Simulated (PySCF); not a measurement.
ClCuH2O, SMILES [OH2]->[Cu][Cl], multiplicity 1. Heavy atoms are numbered as in [Cu:1]([Cl:2])<-[OH2:3]. Hydrogens are named by the atom that carries them.

Geometry optimised at B3LYP-D3(BJ)/def2-TZVP. The multiplicity is an assumed one; other spin states were not compared.

Calculation: CAM-B3LYP/def2-TZVPD in PySCF.

Mulliken values depend strongly on the basis, most of all with diffuse functions as here. Atomic charges (e), one atom of each kind:

```tsv
atom	meta-Löwdin	IAO	Mulliken
Cu1	[?]	0.57	0.04
Cl2	[?]	-0.68	-0.27
O3 (OH2)	[?]	-0.68	-0.48
H on O3	[?]	0.40	0.36
```

Problem. Complete the blanks. (The exact figures need the calculation; the answer reports its results.)

Solution. 
- Cu1, meta-Löwdin: 0.56
- Cl2, meta-Löwdin: -0.67
- O3 (OH2), meta-Löwdin: -0.65
- H on O3, meta-Löwdin: 0.38
